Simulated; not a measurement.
Values are calculated unless marked as measured or tabulated.
All-electron atom: the berkelium ion Bk3+ in [Rn] 5f8.

Code: a radial shooting solver on a logarithmic mesh with Libxc functionals. Model: scalar-relativistic Kohn-Sham, BLYP, spin-unpolarised, spherical densities, point nucleus.

Energy parts (hartree):
total: -32077.2161
kinetic: 38749.1394
electron-nucleus: -82046.7583
Hartree: 11740.9918
exchange-correlation: -520.5890

Orbitals (lengths in bohr, moments of r in powers of bohr; <r^-3> diverges for s and p1/2; r(max) is where P^2 peaks):
| orbital | occ. | eigenvalue (hartree) | <r^-3> | <1/r> | r(max) |
|---|---|---|---|---|---|
| 1s | 2 | -4866.052 | - | 136.2 | 0.007334 |
| 2s | 2 | -929.5747 | - | 32.08 | 0.04435 |
| 2p | 6 | -755.9609 | 59780 | 25.86 | 0.03857 |
| 3s | 2 | -239.4145 | - | 11.75 | 0.1260 |
| 3p | 6 | -191.8750 | 14810 | 10.02 | 0.1303 |
| 3d | 10 | -154.2564 | 1561 | 9.237 | 0.1068 |
| 4s | 2 | -63.62804 | - | 5.141 | 0.2799 |
| 4p | 6 | -48.15226 | 4005 | 4.448 | 0.3021 |
| 4d | 10 | -33.83941 | 389.0 | 4.016 | 0.3047 |
| 4f | 14 | -19.09004 | 88.88 | 3.677 | 0.2619 |
| 5s | 2 | -15.25791 | - | 2.361 | 0.5735 |
| 5p | 6 | -10.34956 | 1008 | 2.016 | 0.6406 |
| 5d | 10 | -5.52917 | 81.58 | 1.688 | 0.7169 |
| 6s | 2 | -3.02343 | - | 1.010 | 1.204 |
| 6p | 6 | -1.85125 | 162.1 | 0.7937 | 1.450 |
| 5f | 8 | -1.16089 | 9.490 | 1.142 | 0.8897 |

The highest occupied level is 5f at -31.589 eV. The density falls to 0.001 e/bohr^3 at r = 3.42 bohr. For comparison, the ionisation energy in NIST's Atomic Spectra Database is 36.0 eV (semi-empirical). In exact Kohn-Sham theory the highest level is minus the ionisation energy, but local and semilocal functionals leave it too shallow, through self-interaction and a potential that decays too fast; potentials with the right tail come closer. Summed over all electrons, <r^2> = 49.92 bohr^2, which gives a Langevin (diamagnetic) susceptibility term of -39.5 x 10^-6 cm^3/mol.

Beside tabulated values, note that spin-unpolarised runs miss the spin-polarisation part of the exchange energy of open shells, and scalar-relativistic runs lack spin-orbit coupling.

Time and hardware: the run behind this took 0.1 s of wall time on one thread (processor not recorded).
